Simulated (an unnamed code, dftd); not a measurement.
System: C₃H₃F, charge 0, singlet. C3H3F (1-fluoropropa-1,2-diene, SMILES C=C=CF).
B3LYP-D3(BJ)/def2-TZVP minimum from the unnamed code:
```xyz
7

C     -1.8617    -0.2337    -0.0659
C     -0.5626    -0.2506    -0.1046
C      0.7338    -0.3047    -0.1606
F      1.5217     0.7013     0.2939
H     -2.4482     0.1702    -0.8849
H     -2.4086    -0.6172     0.7893
H      1.3043    -1.1309    -0.5626
```
Charge 0, spin multiplicity 1.

Property: enthalpy of formation at 298 K (by atomisation, with harmonic B3LYP-D3(BJ) thermal terms and the atoms' measured values of the G2/97 table; no spin-orbit terms), in kcal/mol. Open shells are spin-unrestricted; no spin-orbit coupling. Correlated methods leave the cores frozen. Rows without X2C or -DK are non-relativistic. CBS(X,Y): correlation extrapolated as X^-3, Hartree-Fock from the larger set (Q,5: extrapolated as (X+1)exp(-9√X)). A bracket is a step between two methods taken in the basis named. Functionals run without relativity, which enters their misses. Double hybrids freeze cores in their MP2 part. 'core' is core correlation in cc-pwCVTZ, 'X2C' scalar relativity in cc-pVTZ-DK, both at CCSD(T). For partners of very few electrons the exact lower level stands in for a higher one. The restricted determinant of C3H3F (C=C=CF, singlet) is unstable towards broken spin symmetry in at least one set run.

```tsv
level	program	enthalpy of formation at 298 K (kcal/mol)	difference against the last row
PBE-D4/def2-TZVPD	unnamed code + dftd4	-24.8	-29.6
r2SCAN-D4/def2-TZVPD	unnamed code + dftd4	0.9	-3.9
r2SCANh/def2-TZVPD	unnamed code	8.4	3.6
B2PLYP/def2-TZVPD	unnamed code	11.2	6.4
B2GP-PLYP-D3(BJ)/def2-TZVPD	unnamed code + dftd3	13.0	8.2
MP2/CBS(cc-pVTZ,cc-pVQZ)	unnamed code	-10.2	-15.0
CCSD/cc-pVTZ	unnamed code	40.1	35.3
CCSDT(Q)/cc-pVDZ	unnamed code	64.2	59.4
CCSD(T)/CBS(cc-pVQZ,cc-pV5Z) + [CCSDT(Q) - CCSD(T)]/cc-pVDZ + core + X2C	unnamed code	4.8	0.0
```
